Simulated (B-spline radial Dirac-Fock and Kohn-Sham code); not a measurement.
# X-ray scattering factor of Mt³⁴⁺

System: meitnerium as Mt³⁴⁺, [Xe] 4f14 5d7 (predicted ground configuration).

Model: Dirac-Fock densities. Program: a radial finite-basis atomic code. f₀ is the Fourier transform of the spherical electron density, S the Waller-Hartree incoherent function, and s = sin θ/λ. The electron scattering factor follows from the Mott-Bethe formula f_e = 0.023934 Å⁻¹·(Z − f₀)/s².

```
s (Å⁻¹)      f₀       S  f_e (Å)
      0  75.000   0.000        –
   0.05  74.861   0.113  326.829
    0.1  74.448   0.447   82.696
   0.15  73.770   0.989   37.475
    0.2  72.839   1.718   21.637
   0.25  71.676   2.608   14.293
    0.3  70.302   3.630   10.291
   0.35  68.744   4.752    7.865
    0.4  67.030   5.945    6.278
   0.45  65.190   7.184    5.178
    0.5  63.254   8.447    4.380
    0.6  59.207  10.979    3.310
    0.7  55.106  13.461    2.632
    0.8  51.122  15.863    2.164
    0.9  47.378  18.188    1.821
      1  43.946  20.435    1.557
    1.1  40.849  22.599    1.348
    1.2  38.081  24.666    1.179
    1.4  33.394  28.449    0.923
    1.6  29.566  31.729    0.743
    1.8  26.326  34.574    0.611
      2  23.527  37.108    0.511
    2.5  18.208  42.652    0.348
      3  14.995  47.470    0.250
    3.5  13.079  51.616    0.187
      4  11.652  55.002    0.146
      5   9.080  59.778    0.096
      6   7.027  62.954    0.068
```

f₀ starts at the number of electrons, 75, and has fallen to half at s ≈ 1.22 Å⁻¹. The sum of ⟨r²⟩ over the electrons is 7.536 bohr². For an ion f_e diverges as s goes to zero, because of the net charge.

Values without a named source are computed, but for edge energies of neutral atoms, which are taken from tables.
